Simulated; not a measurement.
`c1cc2sc(-c3cc4sc(-c5cc6sc(-c7cc8sccc8s7)cc6s5)cc4s3)cc2s1`. The state is a singlet with charge 0. Geometry r2SCAN-D4/def2-SVP.

Cartesian coordinates in Å:
```
C -5.298 10.050 0.526
C -3.949 9.830 0.369
C -3.662 8.439 0.349
S -2.225 7.480 0.189
C -3.155 5.986 0.313
C -2.480 4.718 0.247
C -1.121 4.469 0.092
C -0.842 3.086 0.072
S 0.595 2.128 -0.086
C -0.336 0.634 0.035
C 0.337 -0.633 -0.032
C 1.697 -0.883 -0.190
C 1.975 -2.265 -0.209
S 3.411 -3.225 -0.370
C 2.481 -4.718 -0.245
C 3.155 -5.986 -0.313
C 4.513 -6.234 -0.467
C 4.792 -7.621 -0.489
S 6.225 -8.586 -0.647
C 5.296 -10.051 -0.530
C 3.946 -9.830 -0.376
C 3.661 -8.439 -0.353
S 2.224 -7.480 -0.195
C 1.122 -4.469 -0.086
C 0.844 -3.086 -0.067
S -0.593 -2.127 0.094
C -1.696 0.883 0.190
C -1.974 2.265 0.210
S -3.411 3.225 0.368
C -4.513 6.234 0.470
C -4.792 7.620 0.490
S -6.226 8.585 0.649
H -5.812 11.010 0.577
H -3.215 10.632 0.275
H -0.377 5.263 -0.001
H 2.441 -0.089 -0.287
H 5.257 -5.441 -0.559
H 5.810 -11.011 -0.582
H 3.212 -10.632 -0.286
H 0.379 -5.262 0.010
H -2.440 0.090 0.283
H -5.256 5.440 0.566
```

HSE06 is defined as in plane-wave codes, on full-range PBE exchange. Single mean-field runs in def2-SVP are fitted with def2-universal-jkfit. The restricted singlet is unstable towards broken spin symmetry in Hartree–Fock (as tested in another run); at HF/6-31G this wasn't settled.

(1) Estimate the orbital energies around the gap (eV) with HF/6-31G, PBE-D4/def2-SVP, r2SCAN-D4/def2-SVP, PBE0-D4/def2-SVP, HSE06-D4/def2-SVP.

Answers

(1) 
```csv
orbital,HF/6-31G,PBE-D4/def2-SVP,r2SCAN-D4/def2-SVP,PBE0-D4/def2-SVP,HSE06-D4/def2-SVP
HOMO−9,-11.04,-7.13,-7.50,-8.40,-7.99
HOMO−8,-10.78,-7.05,-7.40,-8.29,-7.88
HOMO−7,-9.96,-6.63,-6.94,-7.77,-7.37
HOMO−6,-9.28,-5.94,-6.23,-6.99,-6.60
HOMO−5,-9.17,-5.86,-6.17,-6.96,-6.57
HOMO−4,-9.10,-5.77,-6.08,-6.86,-6.47
HOMO−3,-8.99,-5.61,-5.90,-6.69,-6.30
HOMO−2,-8.76,-5.60,-5.90,-6.67,-6.29
HOMO−1,-7.63,-5.12,-5.35,-6.02,-5.66
HOMO,-6.61,-4.48,-4.68,-5.26,-4.92
LUMO,0.47,-2.82,-2.90,-2.37,-2.68
LUMO+1,1.45,-2.21,-2.25,-1.63,-1.98
LUMO+2,2.52,-1.59,-1.58,-0.87,-1.24
LUMO+3,3.60,-0.92,-0.87,-0.10,-0.48
LUMO+4,4.18,-0.67,-0.59,0.23,-0.16
LUMO+5,4.46,-0.61,-0.50,0.36,-0.02
```

Cost: 5 timed runs behind this (inputs of 42 atoms) took 7.5 to 19 s of wall time each (median 17 s), on one NVIDIA H100 GPU, with 2 threads of AMD EPYC 7R13. Of these: PBE0-D4/def2-SVP single point, 17 s; r2SCAN-D4/def2-SVP single point, 17 s; PBE-D4/def2-SVP single point, 19 s. Launch command: `dft run in.yaml --threads 2 --pin off --events-out ev --progress --plain --max-ram 32768MiB --backend cuda --devices 0, --max-vram 18GiB`. This isn't a like-for-like benchmark. The hosts and some GPUs were shared, and the program was a development build.
